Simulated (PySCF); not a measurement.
MP2, SCS-MP2 and SOS-MP2 from spin components

System: H$_{3}$O$_{4}$S (SMILES O=S(O)(O)=[OH+]), charge +1, singlet, geometry from GFN2-xTB. Level: MP2/STO-3G run with PySCF. Sums are taken with unrounded values, so a last digit can differ.

PySCF was given this input:
```python
from pyscf import gto, scf, mp

mol = gto.Mole()
mol.atom = '''
    O     0.077479   -1.166885   -0.937474
    S     0.005136   -0.077356   -0.062148
    O    -1.375528    0.544455    0.077225
    O     0.888487    1.103849   -0.431946
    O     0.402788   -0.379413    1.374147
    H    -1.934777    0.664856   -0.698823
    H     1.784693    0.957702   -0.755930
    H     0.122088   -1.200906    1.793508
'''
mol.basis = 'sto-3g'
mol.charge = 1
mol.spin = 0
mol.verbose = 4
mol.build()

mf = scf.RHF(mol)
mf.kernel()

pt = mp.MP2(mf)
pt.kernel()
print('E(MP2) = %.10f' % pt.e_tot)
```

It gave an SCF energy of -689.645693 Eh, a same-spin correlation energy of -0.039172 Eh and an opposite-spin one of -0.155228 Eh.

**Question.** Work out the MP2, SCS-MP2 (6/5 and 1/3) and SOS-MP2 (1.3 and 0) correlation and total energies.

**Answer.** MP2: -0.155228 + (-0.039172) = -0.194399 Eh, total -689.840092 Eh, as the program printed. SCS-MP2: 1.2 × (-0.155228) + (-0.039172)/3 = -0.199330 Eh, total -689.845023 Eh. SOS-MP2: 1.3 × (-0.155228) = -0.201796 Eh, total -689.847489 Eh. Opposite spins carry 80 % of the MP2 correlation; same-spin pairs are already kept apart by exchange.
